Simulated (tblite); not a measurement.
Compound: C7H15PSi.
SMILES with atom numbers: `[CH3:1][C:2]#[C:3][C@@H:4]([CH2:5][CH3:6])[Si@H:7]([CH3:8])[PH2:9]` (hydrogens: H10, H11, H12 on C1; H13 on C4; H14, H15 on C5; H16, H17, H18 on C6; H19 on Si7; H20, H21, H22 on C8; H23, H24 on P9)

A start from a force field or distance geometry was refined with GFN2-xTB geometry optimisation, gas phase (tblite). Values at the start:

```
  coordinate    start
       C1–C2  1.464 Å
      C1–H10  1.086 Å
       C2≡C3  1.201 Å
       C3–C4  1.487 Å
       C4–C5  1.550 Å
      C4–Si7  1.917 Å
      C4–H13  1.079 Å
       C5–C6  1.533 Å
      C5–H14  1.099 Å
      C5–H15  1.088 Å
      C6–H16  1.083 Å
      Si7–C8  1.850 Å
      Si7–P9  2.241 Å
     Si7–H19  1.486 Å
      C8–H20  1.094 Å
      P9–H23  1.414 Å
    C1–C2–C3   178.3°
    C2–C3–C4   177.9°
    C3–C4–C5   110.7°
   C3–C4–Si7   110.3°
   C4–Si7–C8   111.8°
   C4–Si7–P9   110.7°
   C5–C4–Si7   113.2°
   C8–Si7–P9   108.2°
 C3–C4–C5–C6     -68°
C3–C4–Si7–C8      58°
```

Question: How do these coordinates change at the GFN2-xTB level?

Answer: 
```tsv
coordinate	GFN2-xTB (Å or °)	change
Si7–C8	1.907	+0.057
C3–C4	1.447	-0.040
P9–H23	1.382	-0.032
C4–C5	1.532	-0.018
C4–H13	1.095	+0.016
C1–C2	1.449	-0.015
Si7–H19	1.475	-0.011
C4–Si7	1.926	+0.009
C5–C6	1.524	-0.009
Si7–P9	2.250	+0.009
C8–H20	1.086	-0.008
C5–H15	1.094	+0.006
C5–H14	1.093	-0.006
C6–H16	1.089	+0.006
C1–H10	1.090	+0.004
C2≡C3	1.200	-0.001
C8–Si7–P9	114.6	+6.4
C4–Si7–P9	106.0	-4.7
C5–C4–Si7	110.8	-2.4
C4–Si7–C8	109.6	-2.2
C3–C4–Si7	108.9	-1.4
C1–C2–C3	178.7	+0.4
C2–C3–C4	177.6	-0.3
C3–C4–C5	110.8	+0.1
C3–C4–C5–C6	-61	+7
C3–C4–Si7–C8	56	-2
```

The energy falls by 4.7 kcal/mol over 103 L-BFGS steps, the largest force on an atom goes from 1.43 to 0.008 eV/Å, and the atoms move by 0.248 Å rms after alignment. The bond that changes most is Si7–C8 (SiH silicon to Si-methyl carbon), which lengthens by 0.057 Å. Bonds longer at the end by more than 0.005 Å: 6 of 23; shorter: 12. Among the dihedrals that turn most is H19–Si7–P9–H23, from -75° to -94°. Rotational constants go from 1083, 743.5, 592.3 to 1084, 782.8, 634.9 MHz.

GFN2-xTB frequencies show an imaginary mode (29i cm⁻¹), so the point is no minimum at that level. 3 starts were optimised and ended at 0.00, 0.14 and 3.35 kcal/mol (GFN2-xTB); the lowest of these is shown.

These are computed values.

Wall time of the runs with 24 atoms in the input: GFN2-xTB harmonic vibrations run, 2.5 s; GFN2-xTB geometry optimisation, 3.4 s. They ran on one thread of Intel Xeon at 2.7 GHz. Each time covers all that its run computed. The hosts were shared with other jobs.
